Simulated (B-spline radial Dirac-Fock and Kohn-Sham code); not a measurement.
# Widths and yields of inner-shell holes in Am⁷⁺

System: the Am⁷⁺ ion in the configuration 1s2 2s2 2p6 3s2 3p6 3d10 4s2 4p6 4d10 4f14 5s2 5p6 5d10 5f3 6s2 6p5.

Method: a relativistic independent-particle model: LDA orbitals of the hole state, radiative multipoles to third order, Auger rates from the Coulomb interaction with a continuum orbital, Dirac-Fock energies. Computed with a radial finite-basis atomic code.

Partial widths are in eV. Coster-Kronig decay leaves a hole in the same principal shell; its rates are the weakest part of the model, often 1.5 to 2.5 times too large and more for N holes. Holes without an open Auger channel, or with an unreliable SCF state, are not listed.

```tsv
hole	radiative	Auger	Coster-Kronig	total	fluorescence yield	lifetime (fs)
K (1s)	103	2.18	0	106	0.979	0.00624
L1 (2s)	2.90	2.29	11.5	16.7	0.173	0.0393
L2 (2p1/2)	4.98	3.14	2.55	10.7	0.467	0.0617
L3 (2p3/2)	4.16	4.77	0	8.93	0.466	0.0737
M1 (3s)	0.142	1.73	17.7	19.5	0.00726	0.0337
M2 (3p1/2)	0.153	1.83	13.1	15.1	?	?
M3 (3p3/2)	0.171	2.61	8.09	10.9	0.0158	0.0605
M4 (3d3/2)	0.222	3.56	0.0710	3.85	0.0575	0.171
M5 (3d5/2)	0.204	3.82	0	4.03	0.0507	0.163
N1 (4s)	0.00877	0.487	10.0	10.5	0.000834	0.0625
N2 (4p1/2)	0.0107	0.523	7.83	8.37	0.00128	0.0787
N3 (4p3/2)	0.00764	0.599	6.67	7.28	0.00105	0.0905
N4 (4d3/2)	0.00490	0.715	4.20	4.92	0.000996	0.134
N5 (4d5/2)	0.00374	0.808	4.60	5.41	0.000691	0.122
N6 (4f5/2)	0.000174	0.190	0	0.190	0.000913	3.46
N7 (4f7/2)	0.000157	0.190	0	0.190	0.000825	3.46
```

Question: What are the fluorescence yield and the lifetime of the M2 (3p1/2) hole?

Answer: The yield is the radiative width over the total, 0.0101, and the lifetime is ħ/Γ = 0.0436 fs.
